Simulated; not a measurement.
Values are calculated unless marked as measured or tabulated.
Problem. These are the eigenvalues of the occupied orbitals of an atom or ion with whole-number occupations (Ry). Code: a radial shooting solver on a logarithmic mesh with Libxc functionals. Model: Dirac Kohn-Sham, LDA (Slater exchange, Perdew-Zunger correlation), spin-unpolarised, spherical densities, point nucleus.

| orbital | eigenvalue |
|---|---|
| 1s1/2 | -13142.62 |
| 2s1/2 | -2635.647 |
| 2p1/2 | -2551.327 |
| 2p3/2 | -1865.792 |
| 3s1/2 | -700.2709 |
| 3p1/2 | -662.7792 |
| 3p3/2 | -497.9891 |
| 3d3/2 | -444.3497 |
| 3d5/2 | -415.3564 |
| 4s1/2 | -196.8348 |
| 4p1/2 | -179.3342 |
| 4p3/2 | -132.8973 |
| 4d3/2 | -107.0612 |
| 4d5/2 | -99.38645 |
| 4f5/2 | -65.38682 |
| 4f7/2 | -63.15504 |
| 5s1/2 | -49.83149 |
| 5p1/2 | -42.27383 |
| 5p3/2 | -29.22916 |
| 5d3/2 | -18.63306 |
| 5d5/2 | -16.77065 |
| 6s1/2 | -8.93075 |
| 6p1/2 | -6.37670 |
| 5f5/2 | -4.48244 |
| 5f7/2 | -4.12084 |
| 6p3/2 | -3.89605 |
| 6d3/2 | -1.19104 |
| 6d5/2 | -1.01282 |
| 7d3/2 | -0.08971 |

Which element is it, and in what charge state? The configuration may be excited. Open shells, if any, fill j = l - 1/2 first.

Solution. Z = 109, meitnerium, charge 0: Mt in [Rn] 5f14 6d7 7d2. The list shows which subshells hold electrons but not how many an open one holds; the 1s level, -6571.3 hartree, gives Z - s = 114.6 by -(Z - s)^2/2, which with screening and relativity narrows Z to a few neighbours, and the depths of the outer levels then fix element, charge and occupations together.

Cost: the run behind this needed 0.25 s of wall time on one thread (processor not recorded).
